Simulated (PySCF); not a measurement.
Isomers of C4H10OS2Si, one GFN2-xTB conformer each. Single-point energies are computed at PBE0/pcSseg-1 (PySCF, gas phase, no added dispersion term), electronic only.

Question: Rank them by PBE0/pcSseg-1 energy, lowest first (kJ/mol).
A. `[CH3:1][C:2](=[O:3])[CH2:4][S:5][S:6][CH2:7][SiH3:8]` with C1–C2–C4–S5 88°, C2–C4–S5–S6 -80°, C4–S5–S6–C7 -87°, S5–S6–C7–Si8 -166°
B. `[CH3:1][O:2][Si@H:3]([SH:4])[CH2:5][C:6]([CH3:7])=[S:8]` with C1–O2–Si3–S4 -51°, O2–Si3–S4–H -177°, O2–Si3–C5–C6 165°, Si3–C5–C6–C7 -102°
C. `[CH3:1]/[C:2](=[CH:3]/[S@:4]([CH3:5])=[O:6])[S:7][SiH3:8]` with C2–C3–S4–C5 68°, C1–C2–S7–Si8 -132°
D. `[CH3:1][O:2][CH2:3][SiH:4]1[S:5][CH2:6][CH2:7][S:8]1` with C1–O2–C3–Si4 -179°, O2–C3–Si4–S5 -136°, C3–Si4–S5–C6 -120°, Si4–S5–C6–C7 -32°, S5–C6–C7–S8 59°, C6–C7–S8–Si4 -50°

Answer: B (0.0), D (31.4), A (159.2), C (316.8).

As drawn, the lowest has an S–H bond, an Si–O bond and an Si–C bond, which the highest lacks; the highest has an S=O bond and a C=C bond outside aromatic rings, which the lowest lacks. GFN2-xTB itself gives, in the same order: 0.0, 52.7, 150.2, 175.7. Both levels put the same isomer lowest; measured from each level's own lowest isomer, the values differ by up to 141.1 kJ/mol (C/C(=C/[S@](C)=O)S[SiH3]: 175.7 against 316.8).

Question: Which frontier levels, dipoles and rotational constants go with these structures?

Answer: 
| SMILES | HOMO (eV, PBE0/pcSseg-1) | LUMO (eV) | dipole (D) | A, B, C (MHz) |
| --- | --- | --- | --- | --- |
| CO[Si@H](S)CC(C)=S | -6.32 | -1.92 | 2.52 | 1949, 680.0, 610.2 |
| COC[SiH]1SCCS1 | -6.92 | -0.28 | 1.28 | 2309, 683.5, 560.4 |
| CC(=O)CSSC[SiH3] | -6.96 | -0.83 | 4.49 | 2763, 512.8, 470.0 |
| C/C(=C/[S@](C)=O)S[SiH3] | -6.62 | -1.29 | 4.67 | 1423, 1223, 830.0 |

Question: As an exercise, what shares would exp(−E/RT) give at 2000 K from these electronic energies alone (no entropy, no degeneracies)?

Answer: RT = 16.629 kJ/mol: CO[Si@H](S)CC(C)=S 86.8 %, COC[SiH]1SCCS1 13.1 %, CC(=O)CSSC[SiH3] under 0.1 %, C/C(=C/[S@](C)=O)S[SiH3] under 0.1 %.

Run times: 4 timed runs behind this (PBE0/pcSseg-1 NMR shielding; inputs of 18 atoms) took 39 to 75 s of wall time each, on one thread of various Arm Neoverse and Intel Xeon processors. The hosts were shared, so the times are rough.
